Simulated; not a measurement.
Species: Fm2+. Configuration: [Xe] 4f14 5d10 5f12 6s1 6p6 7s1 (not the ground configuration).

Calculated with a radial shooting solver on a logarithmic mesh with Libxc functionals: Dirac Kohn-Sham, PBE, spin-unpolarised, spherical densities, finite nucleus; open shells fill j = l - 1/2 first; Fermi nuclear charge, rms radius 5.89 fm (estimated from 0.836 A^(1/3) + 0.57 fm).

Energy parts (eV):
part                       energy
total                  -949086.81
kinetic                1221397.86
electron-nucleus      -2503194.24
Hartree                 347954.14
exchange-correlation    -15244.57

Orbitals (lengths in bohr, moments of r in powers of bohr; r(max) is where P^2 peaks):
orbital  occ.  eigenvalue (eV)    r(max)
1s1/2       2        -142158.0  0.006922
2s1/2       2        -27446.16   0.04254
2p1/2       2        -26586.32   0.02952
2p3/2       4        -20740.04   0.03955
3s1/2       2        -7120.939    0.1207
3p1/2       2        -6717.946    0.1110
3p3/2       4        -5341.751    0.1307
3d3/2       4        -4706.286   0.09983
3d5/2       6        -4441.828    0.1049
4s1/2       2        -1912.256    0.2676
4p1/2       2        -1723.907    0.2626
4p3/2       4        -1350.357    0.2998
4d3/2       4        -1052.629    0.2864
4d5/2       6        -986.2993    0.2967
4f5/2       6        -593.9461    0.2476
4f7/2       8        -575.5259    0.2520
5s1/2       2        -453.7201    0.5445
5p1/2       2        -375.7544    0.5552
5p3/2       4        -279.1567    0.6293
5d3/2       4        -164.9308    0.6661
5d5/2       6        -150.6493    0.6893
5f5/2       6         -26.1084    0.8163
5f7/2       6         -24.0764    0.8336
6s1/2       1         -79.5140     1.141
6p1/2       2         -56.0511     1.232
6p3/2       4         -40.6598     1.443
7s1/2       1         -17.5677     2.790

The highest occupied level is 7s1/2 at -17.568 eV. The density falls to 0.001 e/bohr^3 at r = 4.13 bohr.

Run time: the calculation behind this took 0.26 s of wall time on one thread (processor not recorded).
